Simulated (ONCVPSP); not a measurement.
PBEsol ONCV dataset for manganese (Mn), scalar-relativistic all-electron reference.

ONCVPSP 4.0.1 input, shortened (lines: element, Z, core and valence counts, functional; n l f; lmax; l rc ep ncon nbas qcut; lloc lpopt rc5 dvloc0; l nproj debl; icmod fcfact rcfact), PBEsol, scalar-relativistic:

```
  Mn 25.00    5    2  -116133      upf
    1    0    2.00
    2    0    2.00
    2    1    6.00
    3    0    2.00
    3    1    6.00
    3    2    5.00
    4    0    1.00
    2
    0    0.80    0.00    4    8    7.40
    1    1.70    0.14    4    8    4.30
    2    1.70    0.00    4    8    7.20
    4    5    0.60    6.00
    0    2    3.00
    1    1    3.00
    2    3    1.60
    2    0.40    0.90
```

Problem. Does the generator finish with these settings?

Solution. No. ONCVPSP 4.0.1 stopped with "oncvpsp: lschvkbb ERROR 1 0 100": the bound-state solver with the separable projectors failed. The 4s radius of 0.80 bohr lies inside the outermost node of the all-electron wave at 1.05 bohr.

The ONCVPSP run behind this lasted 5.4 s of wall time on one thread (processor not recorded).
